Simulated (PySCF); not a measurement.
C2H7Cl2GaO, singlet, geometry from GFN2-xTB (such geometries of metal compounds can be far from the true shape), with bond 7-4 at 2.4 times its length; CASSCF(6,8)/STO-3G (PySCF).

Here is a job for PySCF.
```python
from pyscf import gto, scf, mcscf
import numpy

mol = gto.M(
    atom='''
Ga   -0.10677442   -0.16957542    0.45734829
Cl    0.17638045    1.89102081    0.83410694
Cl    1.65525436   -1.34515414    0.37486031
C    -1.91595570   -1.03179629    0.79593060
H    -2.71855682   -0.37877201    0.45230614
H    -2.06412850   -1.21586133    1.86165025
H    -2.07159126   -3.32200275   -0.45836059
C    -0.90754675    0.69455487   -2.74898326
O    -0.18028598   -0.08569382   -1.80855840
H    -0.30210225    1.52164771   -3.12429495
H    -1.77141814    1.09614302   -2.22274758
H    -1.24331292    0.06885432   -3.57978208
H     0.63583988   -0.41985903   -2.20389854
''',
    basis='sto-3g',
    verbose=4,
)

mf = scf.RHF(mol)
mf.kernel()
mc = mcscf.CASSCF(mf, 8, 6)
mc.fix_spin_(ss=0.0)
mc.kernel()
occ = numpy.linalg.eigvalsh(mc.fcisolver.make_rdm1(mc.ci, mc.ncas, mc.nelecas))[::-1]
ss = mc.fcisolver.spin_square(mc.ci, mc.ncas, mc.nelecas)[0]
print('natural occupations', occ.round(4), ' <S^2>', round(ss, 4))
```

### Question
Write the output that PySCF gives for this input, abridged.

### Answer

```
PySCF version 2.14.0

[INPUT] verbose = 4
[INPUT] num. atoms = 13
[INPUT] num. electrons = 92
[INPUT] charge = 0
[INPUT] spin (= nelec alpha-beta = 2S) = 0
[INPUT] symmetry False subgroup None
[INPUT] Mole.unit = angstrom
[INPUT] Symbol           X                Y                Z      unit          X                Y                Z       unit  Magmom
[...]
nuclear repulsion = 677.217541956416
number of shells = 34
number of NR pGTOs = 174
number of NR cGTOs = 58
basis = sto-3g
ecp = {}

******** <class 'pyscf.scf.hf.RHF'> ********
method = RHF
initial guess = minao
damping factor = 0
level_shift factor = 0
DIIS = <class 'pyscf.scf.diis.CDIIS'>
diis_start_cycle = 1
diis_space = 8
diis_damp = 0
SCF conv_tol = 1e-09
SCF conv_tol_grad = None
SCF max_cycles = 50
direct_scf = True
direct_scf_tol = 1e-13
Set gradient conv threshold to 3.16228e-05
Initial guess from minao.
init E= -2959.70821634401
[...]
cycle= 1 E= -2962.30375893089  delta_E= -2.6  |g|= 0.609  |ddm|= 4.12
[...]
cycle= 2 E= -2962.2517249701  delta_E= 0.052  |g|= 0.748  |ddm|= 2.66
[...]
cycle= 3 E= -2962.56295723216  delta_E= -0.311  |g|= 0.179  |ddm|= 1.58
[...]
cycle= 4 E= -2962.57540074142  delta_E= -0.0124  |g|= 0.101  |ddm|= 0.388
[...]
cycle= 5 E= -2962.58273584995  delta_E= -0.00734  |g|= 0.0394  |ddm|= 0.253
[...]
cycle= 6 E= -2962.58448463042  delta_E= -0.00175  |g|= 0.0151  |ddm|= 0.143
[...]
cycle= 7 E= -2962.58493003569  delta_E= -0.000445  |g|= 0.00744  |ddm|= 0.0868
[...]
cycle= 8 E= -2962.58501818093  delta_E= -8.81e-05  |g|= 0.00392  |ddm|= 0.0426
[...]
cycle= 9 E= -2962.58503817264  delta_E= -2e-05  |g|= 0.00109  |ddm|= 0.0224
[...]
cycle= 10 E= -2962.58504006285  delta_E= -1.89e-06  |g|= 0.000381  |ddm|= 0.00609
[...]
cycle= 11 E= -2962.58504034482  delta_E= -2.82e-07  |g|= 0.000183  |ddm|= 0.0026
[...]
cycle= 12 E= -2962.58504039  delta_E= -4.52e-08  |g|= 4.79e-05  |ddm|= 0.000945
[...]
cycle= 13 E= -2962.58504039423  delta_E= -4.24e-09  |g|= 2.11e-05  |ddm|= 0.000297
[...]
cycle= 14 E= -2962.58504039497  delta_E= -7.34e-10  |g|= 9.8e-06  |ddm|= 0.000113
[...]
Extra cycle  E= -2962.58504039507  delta_E= -1.01e-10  |g|= 6.55e-06  |ddm|= 3.04e-05
converged SCF energy = -2962.58504039507

******** <class 'pyscf.mcscf.mc1step.CASSCF'> ********
CAS (3e+3e, 8o), ncore = 43, nvir = 7
max_cycle_macro = 50
max_cycle_micro = 4
conv_tol = 1e-07
conv_tol_grad = None
orbital rotation max_stepsize = 0.02
orbital rotation threshold for CI restart = 0.01
augmented hessian ah_max_cycle = 30
augmented hessian ah_conv_tol = 1e-12
augmented hessian ah_linear dependence = 1e-14
augmented hessian ah_level shift = 1e-08
augmented hessian ah_start_tol = 2.5
augmented hessian ah_start_cycle = 3
augmented hessian ah_grad_trust_region = 3
kf_trust_region = 3
kf_interval = 4
ci_response_space = 4
ci_grad_trust_region = 3
with_dep4 0
natorb = False
canonicalization = True
sorting_mo_energy = False
ao2mo_level = 2
internal_rotation = False
******** <class 'pyscf.fci.addons.SpinPenaltyFCISolver'> ********
max. cycles = 50
conv_tol = 1e-08
davidson only = True
linear dependence = 1e-12
level shift = 0.001
max iter space = 12
nroots = 1
pspace_size = 400
spin = None
CASCI E = -2962.75962600618  S^2 = 0.0000000
Set conv_tol_grad to 0.000316228
macro iter   1 ( 21 JK    4 micro), CASSCF E = -2962.77004932636  dE = -1.04233202e-02  S^2 = 0.0000000
               |grad[o]|=0.0687  |grad[c]|=0.108  |ddm|=0.0854  |maxRot[o]|=0.301
macro iter   2 ( 21 JK    4 micro), CASSCF E = -2962.77261906866  dE = -2.56974231e-03  S^2 = 0.0000000
               |grad[o]|=0.0322  |grad[c]|=0.0231  |ddm|=0.0304  |maxRot[o]|=0.0853
macro iter   3 ( 21 JK    4 micro), CASSCF E = -2962.77404621683  dE = -1.42714817e-03  S^2 = 0.0000000
               |grad[o]|=0.0241  |grad[c]|=0.0212  |ddm|=0.0231  |maxRot[o]|=0.0591
macro iter   4 ( 21 JK    4 micro), CASSCF E = -2962.77474727168  dE = -7.01054846e-04  S^2 = 0.0000000
[...]
               |grad[o]|=0.00434  |grad[c]|=0.00271  |ddm|=0.0147  |maxRot[o]|=0.0462
macro iter  33 ( 15 JK    4 micro), CASSCF E = -2962.78834176449  dE =  7.16439000e-04  S^2 = 0.0000000
               |grad[o]|=0.00409  |grad[c]|=0.0262  |ddm|=0.0378  |maxRot[o]|=0.119
macro iter  34 ( 21 JK    4 micro), CASSCF E = -2962.78840750670  dE = -6.57422097e-05  S^2 = 0.0000000
               |grad[o]|=0.0046  |grad[c]|=0.00355  |ddm|=0.00331  |maxRot[o]|=0.0221
macro iter  35 (  7 JK    2 micro), CASSCF E = -2962.78871688608  dE = -3.09379386e-04  S^2 = 0.0000000
               |grad[o]|=0.00314  |grad[c]|=0.00173  |ddm|=0.0063  |maxRot[o]|=0.0376
macro iter  36 (  7 JK    2 micro), CASSCF E = -2962.78905847292  dE = -3.41586843e-04  S^2 = 0.0000000
               |grad[o]|=0.00254  |grad[c]|=0.00245  |ddm|=0.0127  |maxRot[o]|=0.0513
macro iter  37 (  5 JK    2 micro), CASSCF E = -2962.78919678010  dE = -1.38307176e-04  S^2 = 0.0000000
               |grad[o]|=0.00292  |grad[c]|=0.00198  |ddm|=0.00801  |maxRot[o]|=0.0254
macro iter  38 (  5 JK    2 micro), CASSCF E = -2962.78930415700  dE = -1.07376900e-04  S^2 = 0.0000000
               |grad[o]|=0.0029  |grad[c]|=0.00195  |ddm|=0.00961  |maxRot[o]|=0.0277
macro iter  39 (  9 JK    3 micro), CASSCF E = -2962.78917236484  dE =  1.31792163e-04  S^2 = 0.0000000
               |grad[o]|=0.00273  |grad[c]|=0.00509  |ddm|=0.00949  |maxRot[o]|=0.0482
macro iter  40 ( 21 JK    4 micro), CASSCF E = -2962.78918098359  dE = -8.61875515e-06  S^2 = 0.0000000
               |grad[o]|=0.00223  |grad[c]|=0.00325  |ddm|=0.00355  |maxRot[o]|=0.00918
macro iter  41 (  7 JK    2 micro), CASSCF E = -2962.78933899955  dE = -1.58015953e-04  S^2 = 0.0000000
               |grad[o]|=0.00167  |grad[c]|=0.00189  |ddm|=0.00794  |maxRot[o]|=0.0376
macro iter  42 (  5 JK    2 micro), CASSCF E = -2962.78939302200  dE = -5.40224560e-05  S^2 = 0.0000000
               |grad[o]|=0.00156  |grad[c]|=0.00127  |ddm|=0.00618  |maxRot[o]|=0.0207
macro iter  43 (  9 JK    3 micro), CASSCF E = -2962.78927716404  dE =  1.15857967e-04  S^2 = 0.0000000
               |grad[o]|=0.00155  |grad[c]|=0.00421  |ddm|=0.0064  |maxRot[o]|=0.041
macro iter  44 ( 21 JK    4 micro), CASSCF E = -2962.78927776637  dE = -6.02337423e-07  S^2 = 0.0000000
               |grad[o]|=0.00221  |grad[c]|=0.00281  |ddm|=0.0023  |maxRot[o]|=0.0105
macro iter  45 (  6 JK    2 micro), CASSCF E = -2962.78937201694  dE = -9.42505635e-05  S^2 = 0.0000000
               |grad[o]|=0.00152  |grad[c]|=0.00146  |ddm|=0.00464  |maxRot[o]|=0.0253
macro iter  46 (  5 JK    2 micro), CASSCF E = -2962.78941258179  dE = -4.05648575e-05  S^2 = 0.0000000
               |grad[o]|=0.000919  |grad[c]|=0.00106  |ddm|=0.00474  |maxRot[o]|=0.0192
macro iter  47 ( 14 JK    4 micro), CASSCF E = -2962.78905360252  dE =  3.58979279e-04  S^2 = 0.0000000
               |grad[o]|=0.00105  |grad[c]|=0.0179  |ddm|=0.0211  |maxRot[o]|=0.0764
macro iter  48 ( 21 JK    4 micro), CASSCF E = -2962.78905215333  dE =  1.44918477e-06  S^2 = 0.0000000
               |grad[o]|=0.00383  |grad[c]|=0.00289  |ddm|=0.00146  |maxRot[o]|=0.00938
macro iter  49 ( 25 JK    4 micro), CASSCF E = -2962.78916403127  dE = -1.11877936e-04  S^2 = 0.0000000
               |grad[o]|=0.0026  |grad[c]|=0.00119  |ddm|=0.000976  |maxRot[o]|=0.0164
macro iter  50 ( 21 JK    4 micro), CASSCF E = -2962.78915856225  dE =  5.46901174e-06  S^2 = 0.0000000
               |grad[o]|=0.00178  |grad[c]|=0.00332  |ddm|=0.00313  |maxRot[o]|=0.00609
1-step CASSCF not converged,  50 macro (707 JK 158 micro) steps
CASSCF canonicalization
Density matrix diagonal elements [1.96215717 1.96825264 1.31941784 0.67557187 0.00695398 0.033673
 0.016301   0.01767251]
CASSCF energy = -2962.78915856225
CASCI E = -2962.78915856225  E(CI) = -7.33370100592765  S^2 = 0.0000000
natural occupations [1.9820e+00 1.9685e+00 1.3096e+00 6.9040e-01 3.3300e-02 1.4200e-02
 1.1000e-03 9.0000e-04]  <S^2> 0.0
```

Convergence was not reached.
